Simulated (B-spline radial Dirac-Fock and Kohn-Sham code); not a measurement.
# Pa³⁷⁺: eigenvalues, ΔSCF and the reference

System: protactinium as Pa³⁷⁺, configuration [Kr] 4d10 4f8.

The density-functional columns are spherical, spin-unpolarised Dirac-Kohn-Sham results without Breit or QED terms: −ε is minus the orbital energy of the initial state and ΔSCF the difference of two total energies. The reference in the last column comes from multi-electron Dirac-Fock with separately optimised hole states, Breit and Lamb-shift corrections added in first order. All numbers are from a radial finite-basis atomic code, in eV; a selection of levels is shown. For the 1s level of heavy atoms much of the gap between ΔSCF and the reference is the Breit and QED part, -708.2 eV here; for other levels the error of the functional can be larger.

```csv
level,LDA −ε,LDA ΔSCF,Dirac-Fock
K,113918.2,114697.4,113993.2
L1,22295.9,22463.1,22500.4
L2,21568.7,21781.2,21701.8
L3,17945.2,18115.8,18117.1
M1,6600.9,6664.9,6730.0
M2,6266.7,6334.8,6371.6
M3,5428.5,5489.3,5534.0
M4,4890.0,4960.3,4971.4
M5,4718.4,4786.3,4802.6
N1,2576.6,2611.0,2647.5
N2,2425.5,2460.2,2485.1
N3,2188.0,2220.1,2247.1
N4,1945.6,1978.3,1987.3
N5,1899.4,1931.5,1941.5
"N6,7",1582.5,1616.6,1614.9
```

Values without a named source are computed, but for edge energies of neutral atoms, which are taken from tables.
